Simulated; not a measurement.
Rb, configuration [Kr] 5s1 (the NIST ground configuration). All-electron calculation, Dirac Kohn-Sham, PBE, spin-unpolarised, spherical densities, finite nucleus; Fermi nuclear charge, rms radius 4.2036 fm. Program: a radial shooting solver on a logarithmic mesh with Libxc functionals.

Normalised radial functions P(r) = r R(r) (large component), r in bohr:

r,4s1/2,4p1/2,5s1/2
0.004718,0.0881,0.0054,0.0216
0.007564,0.1236,0.0118,0.0303
0.01213,0.1604,0.0257,0.0393
0.01929,0.1796,0.0537,0.0440
0.03092,0.1456,0.1058,0.0356
0.04917,0.0180,0.1820,0.0043
0.07884,-0.1920,0.2495,-0.0471
0.1264,-0.3004,0.2006,-0.0734
0.201,-0.0410,-0.0635,-0.0092
0.3223,0.4233,-0.3797,0.1038
0.5167,0.2832,-0.2458,0.0627
0.8217,-0.5357,0.3913,-0.1391
1.317,-0.9416,0.8420,-0.1703
2.095,-0.5263,0.6316,0.1217
3.359,-0.1054,0.2098,0.4247
5.385,-0.0059,0.0274,0.4421
8.564,-0.0001,0.0010,0.2078
13.73,0.0000,0.0000,0.0346
21.84,0.0000,0.0000,0.0014

4s1/2: eigenvalue -31.881 eV, 3 radial nodes at r = 0.0515, 0.209, 0.618 bohr, <r> = 1.46 bohr, 90 % of the charge inside 2.15 bohr. 4p1/2: eigenvalue -16.556 eV, 2 radial nodes at r = 0.184, 0.632 bohr, <r> = 1.70 bohr, 90 % of the charge inside 2.58 bohr. 5s1/2: eigenvalue -2.231 eV, 4 radial nodes at r = 0.0514, 0.209, 0.604, 1.79 bohr, <r> = 5.25 bohr, 90 % of the charge inside 7.91 bohr.

Cost: the calculation behind this took 0.13 s on one thread (processor not recorded).
